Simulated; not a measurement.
The numbers below are computed, except where a source is named.
All-electron atom: U in [Rn] 5f3 6d1 7s2 (the NIST ground configuration). Level of theory: scalar-relativistic Kohn-Sham, PBE, spin-polarised, spherical densities, finite nucleus; open shells are filled with parallel spins first (spin-orbit coupling, left out, can overturn this in heavy ions); Fermi nuclear charge, rms radius 5.8571 fm (a radial shooting solver on a logarithmic mesh with Libxc functionals).

X-ray form factor f0, the Fourier transform of the density (f0(0) = 92):

sin(theta)/lambda (1/angstrom),f0 (electrons)
0.05,90.226
0.1,86.174
0.15,81.571
0.2,77.028
0.25,72.669
0.3,68.581
0.4,61.395
0.5,55.393
0.6,50.240
0.8,41.810
1,35.382
1.25,29.193
1.5,24.279
2,17.605

Time and hardware: the calculation behind this took 0.45 s (wall time) on one thread (processor not recorded).
